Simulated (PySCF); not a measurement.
**Telling isomers of C₆H₇ClO₂Si apart by NMR**

[PySCF 2.14.0 with density-fitted response routines: shieldings: GIAO PBE0/pcSseg-1; coordinates at the GFN2-xTB level; one conformer; no solvent model; fast rotation and ring inversion assumed for equivalent nuclei; non-relativistic]

References, each an isolated molecule treated in the same way: 1H and 13C vs TMS. Where no couplings were computed, multiplicities follow the n + 1 count of equivalent neighbours, and m marks all less simple cases (inequivalent or close neighbours, rings, F or P nearby). Shifts are as computed. Against solution values, carbons near 30 ppm lie about +3 ppm off and those near 130 ppm about +5 ppm; carbons on Cl a further +6 ppm. Of 1309 compounds with measured shifts, 239 miss one by over three times the rms of a fit or turn the order of signals round; such compounds aren't used in these exercises. Carbons bonded to Cl come out too deshielded.

(1) Tabulate the signals of `[SiH3]OC1=COC=C/C1=C/Cl`, `Cc1oc(C(=O)Cl)cc1[SiH3]` and their relative energies.

(2) What is the quickest way to tell [SiH3]OC1=COC=C/C1=C/Cl from Cc1oc(C(=O)Cl)cc1[SiH3]?

Answers

(1) 
| SMILES | carbon types | δC | δH | E rel. (kcal/mol) |
| --- | --- | --- | --- | --- |
| [SiH3]OC1=COC=C/C1=C/Cl | 2×C 4×CH | 148.5, 147.1, 134.0, 132.4, 115.4, 112.4 | 6.54 (d, 1H), 6.37 (s, 1H), 5.68 (d, 1H), 5.39 (s, 1H), 5.01 (s, 3H) | 23.4 |
| Cc1oc(C(=O)Cl)cc1[SiH3] | 4×C 1×CH 1×CH3 | 173.2, 162.8, 150.0, 138.7, 115.9, 17.0 | 7.73 (s, 1H), 4.46 (s, 3H), 2.63 (s, 3H) | 0.0 |

Energies are electronic energies at PBE0/pcSseg-1 on these geometries, without zero-point or thermal terms, each for the one conformer computed, which needn't be the lowest.

(2) Both give the same number of carbon signals, but DEPT or the intensities differ. The first has an alkene CH at 112.4 ppm, the second a methyl carbon on an aromatic ring (CH3) at 17.0 ppm. Their most deshielded carbons lie at 148.5 and 173.2 ppm. In the proton spectra the most deshielded non-exchanging signals are 6.54 (d, 1H) and 7.73 (s, 1H).

Of two timed runs behind this (PBE0/pcSseg-1 NMR shielding; inputs of 17 atoms), the shorter took 49 s of wall time and the longer 58 s, on one thread of Arm Neoverse V1 or Arm Neoverse V2. The hosts were shared with other jobs, which can slow a run.
